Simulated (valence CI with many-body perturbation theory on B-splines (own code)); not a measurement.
# Sg LVII: E2, M1 decay

Level of theory: configuration interaction combined with many-body perturbation theory (CI+MBPT): four valence electrons over a frozen Dirac-Fock core [Kr] 4d10, radial functions for each j: 7 s, 7 p, 7 d, 7 f, 4 g, 2 h, with the one-electron correlation potential Σ1, the two-electron term Σ2, the three-electron term Σ3, Breit, model QED; selected CI, second order for the rest, scaled by the run's own slope (own B-spline code, finite nucleus).

The last digits are not significant, and no measured levels were compared; by estimate large intervals hold to a few tenths of a per cent, small ones and those within an open d or f shell to about a per cent. The list stops below the first excitations out of the core. The start configuration was taken from a lighter ion of the sequence.

Lines 1 to 50 of 120 in falling wavelength, among levels below 309.25 eV, chosen from the decays that carry over 1 % of a level's rate. Wavelengths and rates use the calculated energies. Electric multipoles are in the length gauge, E1 and E2 with the static RPA response of the core. Weak lines are less certain than strong ones. Lines between different terms over intervals too small for the method are left out, as are lines whose strength nearly cancels. Branching is blank where the lifetime is uncertain.

Levels are named by their leading jj configuration (3d3/2^4 stands for four electrons in 3d with j = 3/2), which in mixed levels can hold well under half, so a name can repeat and another be missing. Letters in brackets count levels of one name in rising energy.

```tsv
λ vac (nm)	Upper	Lower	Type	A (s⁻¹)	Branch %
2061	(4f5/2^3 4f7/2) J=8	(4f5/2^3 4f7/2) J=7	M1	8.32e-01	100.0
1372	(4f5/2^3 4f7/2) J=7	(4f5/2^3 4f7/2) J=6 [a]	M1	5.03e+00	100.0
308.5	(4f5/2^3 4f7/2) J=3 [c]	(4f5/2^3 4f7/2) J=4 [c]	M1	3.66e+02	2.5
199.6	(4f5/2^3 4f7/2) J=6 [a]	(4f5/2^3 4f7/2) J=5 [a]	M1	2.24e+03	99.3
183.1	(4f5/2^4) J=2	(4f5/2^4) J=4	E2	4.02e-02	100.0
178.7	(4f5/2^3 4f7/2) J=5 [b]	(4f5/2^3 4f7/2) J=6 [a]	M1	4.31e+02	1.4
168.7	(4f5/2^3 4f7/2) J=2 [c]	(4f5/2^3 4f7/2) J=1 [b]	M1	2.93e+03	7.9
147.5	(4f5/2^3 4f7/2) J=4 [b]	(4f5/2^3 4f7/2) J=3 [b]	M1	2.14e+03	10.7
133.3	(4f5/2^3 4f7/2) J=5 [b]	(4f5/2^3 4f7/2) J=4 [a]	M1	2.19e+03	7.3
126.3	(4f5/2^3 4f7/2) J=4 [b]	(4f5/2^3 4f7/2) J=3 [a]	M1	3.09e+02	1.5
120.9	(4f5/2^3 4f7/2) J=5 [c]	(4f5/2^3 4f7/2) J=4 [b]	M1	2.69e+03	10.2
118.8	(4f5/2^3 4f7/2) J=3 [c]	(4f5/2^3 4f7/2) J=4 [b]	M1	7.76e+02	5.2
117.9	(4f5/2^3 4f7/2) J=4 [c]	(4f5/2^3 4f7/2) J=5 [b]	M1	1.84e+03	5.5
115.0	(4f5/2^3 4f7/2) J=6 [b]	(4f5/2^3 4f7/2) J=5 [b]	M1	8.52e+02	21.0
105.1	(4f5/2^2 4f7/2^2) J=6 [b]	(4f5/2^2 4f7/2^2) J=6 [a]	M1	2.46e+03	1.1
94.28	(4f5/2^3 4f7/2) J=5 [b]	(4f5/2^3 4f7/2) J=5 [a]	M1	1.85e+03	6.1
92.47	(4f5/2^3 4f7/2) J=4 [b]	(4f5/2^3 4f7/2) J=4 [a]	M1	3.06e+02	1.5
86.32	(4f5/2^3 4f7/2) J=5 [c]	(4f5/2^3 4f7/2) J=5 [b]	M1	1.29e+03	4.9
83.67	(4f5/2^3 4f7/2) J=4 [c]	(4f5/2^3 4f7/2) J=3 [b]	M1	1.67e+04	49.5
82.86	(4f5/2^4) J=0	(4f5/2^4) J=2	E2	9.26e+00	100.0
73.71	(4f5/2^3 4f7/2) J=6 [b]	(4f5/2^3 4f7/2) J=7	M1	1.73e+03	42.7
72.71	(4f5/2^2 4f7/2^2) J=3 [b]	(4f5/2^3 4f7/2) J=3 [c]	M1	5.68e+03	2.3
72.40	(4f5/2^3 4f7/2) J=3 [c]	(4f5/2^3 4f7/2) J=2 [b]	M1	1.48e+03	10.0
71.93	(4f5/2^3 4f7/2) J=2 [c]	(4f5/2^3 4f7/2) J=2 [b]	M1	3.88e+03	10.5
71.85	(4f5/2^3 4f7/2) J=4 [b]	(4f5/2^3 4f7/2) J=5 [a]	M1	7.84e+02	3.9
69.96	(4f5/2^3 4f7/2) J=6 [b]	(4f5/2^3 4f7/2) J=6 [a]	M1	5.53e+02	13.7
65.82	(4f5/2^3 4f7/2) J=3 [c]	(4f5/2^3 4f7/2) J=3 [b]	M1	4.06e+03	27.4
63.93	(4f5/2^2 4f7/2^2) J=5 [b]	(4f5/2^3 4f7/2) J=6 [b]	M1	4.49e+03	
62.72	(4f5/2^3 4f7/2) J=3 [c]	(4f5/2^3 4f7/2) J=2 [a]	M1	4.69e+03	31.6
62.55	(4f5/2^3 4f7/2) J=4 [c]	(4f5/2^3 4f7/2) J=4 [a]	M1	5.51e+03	16.4
62.37	(4f5/2^3 4f7/2) J=2 [c]	(4f5/2^3 4f7/2) J=2 [a]	M1	2.25e+03	6.0
61.23	(4f5/2^3 4f7/2) J=3 [c]	(4f5/2^3 4f7/2) J=3 [a]	M1	5.95e+02	4.0
60.89	(4f5/2^3 4f7/2) J=2 [c]	(4f5/2^3 4f7/2) J=3 [a]	M1	1.82e+03	4.9
60.46	(4f5/2^2 4f7/2^2) J=4 [c]	(4f5/2^3 4f7/2) J=4 [c]	M1	2.33e+04	4.3
58.84	(4f5/2^2 4f7/2^2) J=3 [b]	(4f5/2^3 4f7/2) J=4 [c]	M1	1.02e+04	4.2
58.20	(4f5/2^3 4f7/2) J=5 [c]	(4f5/2^3 4f7/2) J=6 [a]	M1	1.16e+03	4.4
54.81	(4f5/2^2 4f7/2^2) J=0 [a]	(4f5/2^3 4f7/2) J=1 [b]	M1	2.07e+04	14.7
52.39	(4f5/2^3 4f7/2) J=5 [c]	(4f5/2^3 4f7/2) J=4 [a]	M1	3.19e+03	12.1
52.38	(4f5/2^3 4f7/2) J=4 [c]	(4f5/2^3 4f7/2) J=5 [a]	M1	3.93e+02	1.2
52.00	(4f5/2^3 4f7/2) J=3 [c]	(4f5/2^3 4f7/2) J=4 [a]	M1	5.85e+02	3.9
51.80	(4f5/2^3 4f7/2) J=6 [b]	(4f5/2^3 4f7/2) J=5 [a]	M1	9.07e+02	22.4
50.43	(4f5/2^2 4f7/2^2) J=5 [a]	(4f5/2^3 4f7/2) J=5 [b]	M1	6.46e+04	11.9
49.92	(4f5/2^2 4f7/2^2) J=4 [b]	(4f5/2^3 4f7/2) J=4 [b]	M1	2.48e+04	7.1
48.88	(4f5/2^2 4f7/2^2) J=6 [a]	(4f5/2^3 4f7/2) J=6 [a]	M1	6.12e+04	8.6
46.64	(4f5/2^3 4f7/2) J=1 [b]	(4f5/2^4) J=0	M1	2.44e+05	92.5
46.48	(4f5/2^3 4f7/2) J=1 [a]	(4f5/2^4) J=2	M1	1.87e+05	100.0
46.06	(4f5/2^2 4f7/2^2) J=4 [c]	(4f5/2^3 4f7/2) J=4 [b]	M1	1.20e+04	2.2
45.11	(4f5/2^2 4f7/2^2) J=3 [b]	(4f5/2^3 4f7/2) J=4 [b]	M1	4.89e+04	20.0
45.06	(4f5/2^3 4f7/2) J=5 [c]	(4f5/2^3 4f7/2) J=5 [a]	M1	2.76e+03	10.5
44.49	(4f5/2^3 4f7/2) J=5 [a]	(4f5/2^4) J=4	M1	3.91e+05	100.0
```

Run time: the calculation behind this took 2.2 min on one thread of Intel Xeon at 2.3 GHz. The host was shared with other jobs, which can slow a run.
